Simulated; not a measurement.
Consider the isomerisation: `C#CBF` → `FB1C=C1`.

Isolated molecules relaxed with PBE0-D4/def2-TZVP; ΔE leaves out vibrations. CCSD(T)/CBS adds triple-zeta CCSD(T) − MP2 to the extrapolated MP2 energy (def2 sets, frozen cores). Functionals use def2-TZVPP. B3LYP here is the variant with VWN-RPA as its local correlation; programs differ in this.

```tsv
level	ΔE (kJ/mol)	difference from CCSD(T)/CBS
LDA (SPW92)	-38.2	-40.0
revPBE-D4	-16.3	-18.1
r2SCAN-D4	-17.6	-19.4
B3LYP-D4	-1.7	-3.5
BHLYP-D4	-8.2	-10.0
CAM-B3LYP-D4	-8.1	-9.9
PBE-QIDH	-20.4	-22.2
BLYP	9.8	8.0
r2SCAN	-17.6	-19.4
PBE0	-28.2	-30.0
r2SCAN0	-26.1	-27.9
MP2/def2-SVP	-8.0	-9.8
CCSD(T)/def2-SVP	-5.6	-7.4
SCS-MP2/def2-TZVPP	9.9	8.1
HF/def2-QZVPP	2.4	0.6
CCSD/CBS(def2)	0.0	-1.8
CCSD(T)/CBS	1.8	0
```

Largest T1 diagnostic among the species: 0.015.

From BLYP to BHLYP (50 % exact exchange), in def2-TZVPP and without D4, ΔE moves by −17.5 kJ/mol. At CCSD(T), def2-SVP lies −7.4 kJ/mol from the extrapolated value and def2-TZVPP +1.9 kJ/mol. Leaving LDA and LC-ωPBE aside and taking each functional with its dispersion term where it has one, the values, not all of them listed here, spread over 37.0 kJ/mol, from PBE0-D4 to BLYP-D4. LDA lies −18.9 kJ/mol from PBE without D4.

CCSD(T)/CBS has its own doubt, a few kJ/mol and more with outer-core shells, so smaller differences from it don't rank the levels.

Wall-clock times of runs on species here (6 atoms): CCSD(T)/def2-SVP single point (2 runs), 0.75 to 1.1 s each; LC-wPBE/def2-TZVPP single point, 1.2 s; r2SCAN-D4/def2-TZVPP single point (2 runs), 2 to 2.1 s each; PBE0-D4/def2-TZVP vibrational analysis (2 runs), 27 to 37 s each. They ran on 2 threads of AMD EPYC 7B13 (where recorded). Some hosts were shared with other jobs. The program was a development build.
